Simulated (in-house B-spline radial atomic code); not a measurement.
## Ionising the neptunium ion Np⁶³⁺ with different functionals

Computed with an all-electron radial atomic-structure program (B-spline basis): scalar-relativistic (spin-free X2C) Hamiltonian, Fermi nucleus of rms radius 5.74355 fm, spin-polarised at highest spin, spherical fractional occupations for the functionals. The ionisation energy is the difference of two self-consistent energies, [Ar] 3d10 4s2 → [Ar] 3d10 4s1, without Breit or QED terms; ε is the level of the shell that loses the electron (its least bound occupied spin orbital). There is no spin-orbit coupling in this Hamiltonian.

```
       method                    rung  ΔSCF (eV)  -ε(4s) (eV)
HF fractional            Hartree-Fock     4665.1       4665.4
     LDA VWN5                     LDA     4675.9       4638.8
         RPBE                     GGA     4676.4       4637.4
       r2SCAN                meta-GGA          ?            ?
         TPSS                meta-GGA          ?            ?
        B97-1           global hybrid     4674.1       4643.6
        wB97X  range-separated hybrid     4666.8       4647.6
```

Task: What does TPSS give?

Result: ΔSCF 4674.1 eV, and -ε(4s) = 4637.0 eV.

Task: What does r2SCAN give?

Result: ΔSCF 4669.1 eV, and -ε(4s) = 4636.8 eV.

Task: How do they compare with the NIST value?

Result: NIST lists 4658 eV ± 19 (tabulated theory, ground level to ground level). Errors run from +7.1 to +18.4 eV; all lie within about twice that uncertainty, so the table can't rank the methods.

Cost: 7 timed runs behind this took 0.18 to 0.53 s of wall time each (median 0.3 s), on one thread (processor not recorded).
